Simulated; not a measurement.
Values are calculated unless marked as measured or tabulated.
Species: Am2+. Configuration: [Xe] 4f14 5d10 5f7 6s1.75 6p6 6d0.25 (fractional occupations, a model configuration). Level of theory: Dirac Kohn-Sham, PBEsol, spin-unpolarised, spherical densities, point nucleus; open shells are shared between the two j in proportion to 2j + 1 (a radial shooting solver on a logarithmic mesh with Libxc functionals).

Unscreened Slater integrals over Kohn-Sham orbitals (cm^-1). Large and small components are both included.

| integral | value |
|---|---|
| F0(6d5/2,6d5/2) | 71822 |
| F2(6d5/2,6d5/2) | 38039 |
| F4(6d5/2,6d5/2) | 25221 |
| F0(6d5/2,6d3/2) | 73405 |
| F2(6d5/2,6d3/2) | 38799 |
| G2(6d5/2,6d3/2) | 38716 |
| G4(6d5/2,6d3/2) | 25679 |
| F0(6d5/2,5f7/2) | 88382 |
| F2(6d5/2,5f7/2) | 29200 |
| F4(6d5/2,5f7/2) | 15680 |
| G1(6d5/2,5f7/2) | 18581 |
| G3(6d5/2,5f7/2) | 13431 |
| G5(6d5/2,5f7/2) | 9970.9 |
| F0(6d5/2,5f5/2) | 88815 |
| F2(6d5/2,5f5/2) | 28507 |
| F4(6d5/2,5f5/2) | 15092 |
| G1(6d5/2,5f5/2) | 17097 |
| G3(6d5/2,5f5/2) | 12563 |
| G5(6d5/2,5f5/2) | 9380.1 |
| F0(6d3/2,6d3/2) | 75125 |
| F2(6d3/2,6d3/2) | 39763 |
| F0(6d3/2,5f7/2) | 91851 |
| F2(6d3/2,5f7/2) | 31638 |
| G3(6d3/2,5f7/2) | 15209 |
| G5(6d3/2,5f7/2) | 11242 |
| F0(6d3/2,5f5/2) | 92338 |
| F2(6d3/2,5f5/2) | 30946 |
| G1(6d3/2,5f5/2) | 19763 |
| G3(6d3/2,5f5/2) | 14293 |
| F0(5f7/2,5f7/2) | 150910 |
| F2(5f7/2,5f7/2) | 73291 |
| F4(5f7/2,5f7/2) | 47264 |
| F6(5f7/2,5f7/2) | 34487 |
| F0(5f7/2,5f5/2) | 153280 |
| F2(5f7/2,5f5/2) | 74553 |
| F4(5f7/2,5f5/2) | 48122 |
| G2(5f7/2,5f5/2) | 74459 |
| G4(5f7/2,5f5/2) | 48073 |
| G6(5f7/2,5f5/2) | 35096 |
| F0(5f5/2,5f5/2) | 155750 |
| F2(5f5/2,5f5/2) | 75933 |
| F4(5f5/2,5f5/2) | 49072 |

Run time: the run behind this took 0.32 s of wall time on one thread (processor not recorded).
